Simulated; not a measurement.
Polarisability of the radon ion Rn2+, [Hg] 6p4, at imaginary frequency. Method: scalar-relativistic Kohn-Sham, LB94 model potential, spin-polarised, spherical densities, finite nucleus; open shells are filled with parallel spins first (spin-orbit coupling, left out, can overturn this in heavy ions); Fermi nuclear charge, rms radius 5.6915 fm; computed with a radial shooting solver on a logarithmic mesh with Libxc functionals. Response by self-consistent Sternheimer equations with the Hartree and adiabatic LDA kernel, the relativistic mass of each level held fixed and spin-orbit coupling left out.

| w (hartree) | alpha1(iw) (bohr^3) |
|---|---|
| 0.00266 | 15.00 |
| 0.0143 | 14.99 |
| 0.0360 | 14.95 |
| 0.0697 | 14.83 |
| 0.118 | 14.53 |
| 0.186 | 13.91 |
| 0.280 | 12.76 |
| 0.413 | 10.96 |
| 0.605 | 8.604 |
| 0.892 | 6.089 |
| 1.35 | 3.905 |
| 2.12 | 2.277 |
| 3.59 | 1.149 |
| 6.94 | 0.4372 |
| 17.5 | 0.1034 |

Static values: alpha1 = 15.00 bohr^3 (2.223 angstrom^3; uncoupled 24.54). C6 = 127.2, triple-dipole C9 = 1345 atomic units. One-pole (London) frequency 4 C6 / (3 alpha1^2) = 0.754 hartree, against 1.130 for minus the highest occupied eigenvalue.

Time and hardware: the calculation behind this needed 2.6 s of wall time on one thread (processor not recorded).
